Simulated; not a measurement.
Consider the redistribution: `N[BH][SnH]([F])[Cl]` + `FCO[SiH3]` → `NBOCF` + `[F][SnH]([SiH3])[Cl]`.

Gas-phase electronic energies from the program, PBE0-D4/def2-TZVP geometries. CCSD(T)/CBS is the MP2 limit (def2-TZVPP, def2-QZVPP) plus CCSD(T) − MP2 in def2-TZVPP, frozen cores. DFT in def2-TZVPP. Elements past krypton have def2 core potentials. For Sn outer-core shells are correlated without core-valence functions, which leaves a few kJ/mol of doubt a bond. Each species was taken in one conformer, which may not be the lowest.

CCSD(T)/CBS gives -9.8 kcal/mol.

Q: Another level gave -11.8 kcal/mol. Which?
A. PBE/def2-TZVPP
B. B2PLYP/def2-TZVPP
C. HF/def2-TZVPP
D. SCS-MP2/def2-TZVPP

A: C. HF/def2-TZVPP -11.8, B2PLYP -10.6, SCS-MP2/def2-TZVPP -8.6, PBE -13.0 kcal/mol.

Largest T1 diagnostic among the species: 0.014.

In def2-TZVPP, CCSD(T) changes the Hartree–Fock value by +2.1 kcal/mol (the triples alone add +0.2 kcal/mol) and MP2 changes it by +2.9 kcal/mol.

CCSD(T)/CBS has its own doubt, a few kJ/mol and more with outer-core shells, so smaller differences from it don't rank the levels.

Wall times of runs on species here (8 to 10 atoms): PBE0-D4/def2-TZVPP single point (4 runs), 1.6 to 3.3 s each; PBE0-D4/def2-TZVP vibrational analysis (3 runs), 60 s to 2.3 min each. They ran on 2 to 4 threads of Arm Neoverse V1 or Arm Neoverse V2 (where recorded). Some hosts were shared, and the program was a development build.
